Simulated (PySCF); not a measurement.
Isomers of C4H10N2OSi2.

All values: CAM-B3LYP/def2-SVPD (PySCF) at PBE0-D3(BJ)/def2-SVP geometries, gas phase, one conformer each. Core orbitals are frozen in the response; Δα² is half the sum of the squared differences of the principal polarisabilities.

**Question.** Rank by mean static polarisability, highest first.
A. `[NH2:1][Si@H:2]([O:3][SiH3:4])[n:5]1[cH:6][cH:7][cH:8][cH:9]1` with H–N1–Si2–O3 -90° and 68°, N1–Si2–O3–Si4 -48°, N1–Si2–N5–C6 -34°
B. `[SiH3]N(c1onc(C)c1)[SiH3]`
C. `[CH3:1][O:2][Si@@H:3]1[CH2:4][C@@H:5]([C:6]#[N:7])[SiH2:8][NH:9]1` with C1–O2–Si3–C4 175°, O2–Si3–C4–C5 -87°, Si3–C4–C5–C6 -165°, C4–C5–Si8–N9 30°, C5–Si8–N9–Si3 -7°

**Answer.** B (17.39 Å³), A (16.56 Å³), C (16.06 Å³).

**Question.** Rank by HOMO–LUMO gap, lowest first.
A. `[N:1]#[C:2][CH2:3][O:4][Si@H:5]1[CH2:6][CH2:7][SiH2:8][NH:9]1` with C2–C3–O4–Si5 -135°, C3–O4–Si5–C6 160°, O4–Si5–C6–C7 139°, Si5–C6–C7–Si8 -30°, C6–C7–Si8–N9 28°, C7–Si8–N9–Si5 -15°
B. `c1(cc(N([SiH3])[SiH3])on1)C`
C. `[CH3:1][O:2][Si@@H:3]1[CH2:4][C@H:5]([C:6]#[N:7])[SiH2:8][NH:9]1` with C1–O2–Si3–C4 -100°, O2–Si3–C4–C5 -141°, Si3–C4–C5–C6 162°, C4–C5–Si8–N9 -32°, C5–Si8–N9–Si3 16°
D. `[NH2:1][Si@H:2]([O:3][SiH3:4])[n:5]1[cH:6][cH:7][cH:8][cH:9]1` with H–N1–Si2–O3 -90° and 68°, N1–Si2–O3–Si4 -48°, N1–Si2–N5–C6 -34°
E. `[CH:1]#[C:2][Si:3]1([O:4][CH2:5][CH3:6])[NH:7][SiH2:8][NH:9]1` with C2–Si3–O4–C5 20°, Si3–O4–C5–C6 78°

**Answer.** D (8.22 eV), B (8.61 eV), E (9.23 eV), A (9.78 eV), C (10.00 eV).

**Question.** Rank by HOMO energy, lowest first.
A. `[CH3:1][c:2]1[cH:3][n:4][cH:5][n:6]1[SiH2:7][O:8][SiH3:9]` with C5–N6–Si7–O8 -1°
B. `[NH2:1][Si@H:2]([O:3][SiH3:4])[n:5]1[cH:6][cH:7][cH:8][cH:9]1` with H–N1–Si2–O3 -90° and 68°, N1–Si2–O3–Si4 -48°, N1–Si2–N5–C6 -34°
C. `[CH:1]#[C:2][Si:3]1([O:4][CH2:5][CH3:6])[NH:7][SiH2:8][NH:9]1` with C2–Si3–O4–C5 20°, Si3–O4–C5–C6 78°
D. `[N:1]#[C:2][CH2:3][O:4][Si@H:5]1[CH2:6][CH2:7][SiH2:8][NH:9]1` with C2–C3–O4–Si5 -135°, C3–O4–Si5–C6 160°, O4–Si5–C6–C7 139°, Si5–C6–C7–Si8 -30°, C6–C7–Si8–N9 28°, C7–Si8–N9–Si5 -15°
E. `[CH3:1][O:2][Si@@H:3]1[CH2:4][C@H:5]([C:6]#[N:7])[SiH2:8][NH:9]1` with C1–O2–Si3–C4 -100°, O2–Si3–C4–C5 -141°, Si3–C4–C5–C6 162°, C4–C5–Si8–N9 -32°, C5–Si8–N9–Si3 16°
F. `[CH3:1][O:2][Si@@H:3]1[CH2:4][C@@H:5]([C:6]#[N:7])[SiH2:8][NH:9]1` with C1–O2–Si3–C4 175°, O2–Si3–C4–C5 -87°, Si3–C4–C5–C6 -165°, C4–C5–Si8–N9 30°, C5–Si8–N9–Si3 -7°

**Answer.** F (-9.36 eV), E (-9.24 eV), D (-9.10 eV), C (-8.60 eV), A (-7.71 eV), B (-7.39 eV).

All values together:

```csv
SMILES,μ (D),HOMO (eV),LUMO (eV),α (Å³),Δα (Å³),ΔSCF removal energy (eV)
CO[Si@@H]1C[C@H](C#N)[SiH2]N1,5.32,-9.24,0.76,16.10,5.56,9.85
N[Si@H](O[SiH3])n1cccc1,2.45,-7.39,0.83,16.56,5.64,8.08
Cc1cc(N([SiH3])[SiH3])on1,3.09,-7.81,0.79,17.39,8.15,8.34
Cc1cncn1[SiH2]O[SiH3],3.64,-7.71,0.49,16.55,6.42,8.38
N#CCO[Si@H]1CC[SiH2]N1,4.51,-9.10,0.68,16.14,5.92,9.73
CO[Si@@H]1C[C@@H](C#N)[SiH2]N1,5.76,-9.36,0.65,16.06,5.57,9.98
C#C[Si]1(OCC)N[SiH2]N1,1.45,-8.60,0.63,16.17,5.00,9.23
```

Conformers: `[CH3:1][O:2][Si@@H:3]1[CH2:4][C@H:5]([C:6]#[N:7])[SiH2:8][NH:9]1` with C1–O2–Si3–C4 -100°, O2–Si3–C4–C5 -141°, Si3–C4–C5–C6 162°, C4–C5–Si8–N9 -32°, C5–Si8–N9–Si3 16°; `[NH2:1][Si@H:2]([O:3][SiH3:4])[n:5]1[cH:6][cH:7][cH:8][cH:9]1` with H–N1–Si2–O3 -90° and 68°, N1–Si2–O3–Si4 -48°, N1–Si2–N5–C6 -34°; `[CH3:1][c:2]1[cH:3][n:4][cH:5][n:6]1[SiH2:7][O:8][SiH3:9]` with C5–N6–Si7–O8 -1°; `[N:1]#[C:2][CH2:3][O:4][Si@H:5]1[CH2:6][CH2:7][SiH2:8][NH:9]1` with C2–C3–O4–Si5 -135°, C3–O4–Si5–C6 160°, O4–Si5–C6–C7 139°, Si5–C6–C7–Si8 -30°, C6–C7–Si8–N9 28°, C7–Si8–N9–Si5 -15°; `[CH3:1][O:2][Si@@H:3]1[CH2:4][C@@H:5]([C:6]#[N:7])[SiH2:8][NH:9]1` with C1–O2–Si3–C4 175°, O2–Si3–C4–C5 -87°, Si3–C4–C5–C6 -165°, C4–C5–Si8–N9 30°, C5–Si8–N9–Si3 -7°; `[CH:1]#[C:2][Si:3]1([O:4][CH2:5][CH3:6])[NH:7][SiH2:8][NH:9]1` with C2–Si3–O4–C5 20°, Si3–O4–C5–C6 78°.

**Question.** By how much does the ΔSCF value exceed −ε(HOMO) over the species that have both?

**Answer.** By 0.53 to 0.69 eV, 0.62 eV on average, over 7 species.

Timing: 7 timed runs behind this (TDDFT CAM-B3LYP/def2-SVPD; inputs of 19 atoms) needed 3.7 to 16 min of wall time each (median 7.1 min), on one thread of various Arm Neoverse processors. The hosts were shared with other jobs.
